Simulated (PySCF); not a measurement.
C₂H₄F₂Si₂, SMILES C#C[Si@H](F)[SiH2]F. Heavy atoms are numbered as in [CH:1]#[C:2][Si@H:3]([F:4])[SiH2:5][F:6]. Hydrogens are named by the atom that carries them.

Geometry optimised at B3LYP-D3(BJ)/def2-SVP. The structure was generated by enumeration; whether it is a known compound was not checked. Other conformers were not sampled.

Calculation: ωB97X/def2-TZVP in PySCF.

Atomic charges (e), one atom of each kind:

```tsv
atom	meta-Löwdin	IAO	Löwdin
C1 (CH)	-0.12	-0.15	-0.06
C2	[?]	-0.37	-0.22
Si3 (SiH)	0.86	0.98	0.14
F4	[?]	-0.54	-0.01
Si5 (SiH2)	0.72	0.83	0.15
F6	[?]	-0.55	-0.03
H on C1	0.18	0.21	0.13
H on Si3	[?]	-0.14	-0.02
H on Si5	-0.10	-0.14	-0.04
```

Task: Fill in the missing entries. (Estimate from the structure and the level; the computed values follow.)

Result: 
- C2, meta-Löwdin: -0.32
- F4, meta-Löwdin: -0.51
- F6, meta-Löwdin: -0.51
- H on Si3, meta-Löwdin: -0.10

Computed Mayer and Wiberg (Löwdin basis) orders of the bonds:
```
bond     Mayer  Wiberg
-------  -----  ------
C1–C2     2.79    3.00
C2–Si3    0.93    1.17
Si3–F4    1.08    1.67
Si3–Si5   0.92    1.03
Si5–F6    1.06    1.69
```
